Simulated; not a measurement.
Results of a calculation; reference values are marked as such.
Species: the neptunium ion Np22+. Configuration: [Xe] 4f14 5d3.

Level of theory: Dirac Kohn-Sham, LB94 model potential, spin-unpolarised, spherical densities, finite nucleus; open shells fill j = l - 1/2 first; Fermi nuclear charge, rms radius 5.7436 fm (a radial shooting solver on a logarithmic mesh with Libxc functionals).

Energy parts (Ry):
part                    energy
kinetic             70817.4801
electron-nucleus  -145910.3122
Hartree             18658.9868
(The LB94 potential has no energy functional, so no total or exchange-correlation energy is given.)

Orbitals (lengths in bohr, moments of r in powers of bohr; r(max) is where P^2 peaks):
orbital  occ.  eigenvalue (Ry)      <r^2>    r(max)  small-component weight
1s1/2       2        -8791.931  0.0002535  0.007966                1.31e-01
2s1/2       2        -1681.856   0.003723   0.04772                3.09e-02
2p1/2       2        -1626.775   0.002553   0.03389                3.11e-02
2p3/2       4        -1327.752   0.003714   0.04299                2.62e-02
3s1/2       2        -454.9064    0.02407    0.1347                1.06e-02
3p1/2       2        -429.1842    0.02155    0.1245                1.06e-02
3p3/2       4        -360.0668    0.02762    0.1425                9.16e-03
3d3/2       4        -318.4855    0.02068    0.1094                9.07e-03
3d5/2       6        -304.5116    0.02229    0.1142                8.71e-03
4s1/2       2        -144.1426     0.1112    0.2995                3.88e-03
4p1/2       2        -132.4107     0.1104    0.2950                3.79e-03
4p3/2       4        -114.2468     0.1371    0.3298                3.23e-03
4d3/2       4        -95.28406     0.1354    0.3171                3.04e-03
4d5/2       6        -91.92444     0.1437    0.3271                2.90e-03
4f5/2       6        -67.03792     0.1338    0.2759                2.59e-03
4f7/2       8        -66.13506     0.1377    0.2803                2.53e-03
5s1/2       2        -59.15895     0.4394    0.6086                1.40e-03
5p1/2       2        -54.34233     0.4652    0.6219                1.32e-03
5p3/2       4        -49.28365     0.5591    0.6865                1.15e-03
5d3/2       3        -41.82085     0.6339    0.7221                1.01e-03
5d5/2       0        -40.94392     0.6632    0.7405                9.75e-04
6s1/2       0        -32.50814      1.335     1.114                6.51e-04
6p1/2       0        -30.35048      1.433     1.154                6.22e-04
6p3/2       0        -28.30586      1.642     1.245                5.70e-04

The highest occupied level is 5d3/2 at -569.00 eV. The density falls to 0.001 e/bohr^3 at r = 1.68 bohr. For comparison, the ionisation energy in NIST's Atomic Spectra Database is 565 eV (theoretical). In exact Kohn-Sham theory the highest level is minus the ionisation energy; the functional's error, spin-orbit coupling or QED terms that a run lacks, the filling of open shells and the uncertainty of a tabulated value can all part the two.

Beside tabulated values, note that spin-unpolarised runs miss the spin-polarisation part of the exchange energy of open shells.

Time and hardware: the run behind this needed 0.33 s (wall time) on one thread (processor not recorded).
